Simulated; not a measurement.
`ClB(Cl)[Si](Cl)(Cl)Cl`. Total charge 0; spin multiplicity 1.

Z-matrix (Å, degrees):
```
Si
Cl 1 2.039
B 1 2.017 2 108.7
Cl 1 2.038 2 109.0 3 119.1
Cl 1 2.034 2 108.8 3 -122.4
Cl 3 1.731 1 121.2 2 -116.6
Cl 3 1.734 1 118.2 2 62.9
```

Question: What are the harmonic wavenumbers in cm⁻¹ at PBE0-D4/def2-TZVP (finite differences of forces, unscaled)? (Best estimate.)

Answer: the program gave: 3, 80, 82, 148, 153, 175, 226, 267, 378, 435, 526, 599, 606, 932, 971.

Wall-clock time of a run on this molecule: PBE0-D4/def2-TZVP vibrational analysis, 4.1 min. It ran on 4 threads of Arm Neoverse V1. Shared host; development build.
